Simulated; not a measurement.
Problem. The mean radii <r> (bohr) of the occupied orbitals of an atom or ion are listed with their occupations. Calculated with a radial shooting solver on a logarithmic mesh with Libxc functionals: scalar-relativistic Kohn-Sham, exchange-only LDA, spin-polarised, spherical densities, point nucleus.

| orbital | occ. | <r> |
|---|---|---|
| 1s up | 1 | 0.01257 |
| 1s down | 1 | 0.01257 |
| 2s up | 1 | 0.05262 |
| 2s down | 1 | 0.05261 |
| 2p up | 3 | 0.04979 |
| 2p down | 3 | 0.04977 |
| 3s up | 1 | 0.1328 |
| 3s down | 1 | 0.1329 |
| 3p up | 3 | 0.1369 |
| 3p down | 3 | 0.1370 |
| 3d up | 5 | 0.1236 |
| 3d down | 3 | 0.1237 |

Name the element and its charge. Open shells, if any, are filled with parallel spins first.

Solution. Z = 97, berkelium, charge +71: Bk71+ in [Ar] 3d8. The 1s radius gives Z: for a bare nucleus <r> = (2 gamma + 1)/(2Z) with gamma = sqrt(1 - (Z/c)^2), 0.01244 bohr for Z = 97, and screening makes it slightly larger (0.01257 here). The occupations add up to 26, and the charge is Z minus that.

Run time: the calculation behind this took 0.13 s of wall time on one thread (processor not recorded).
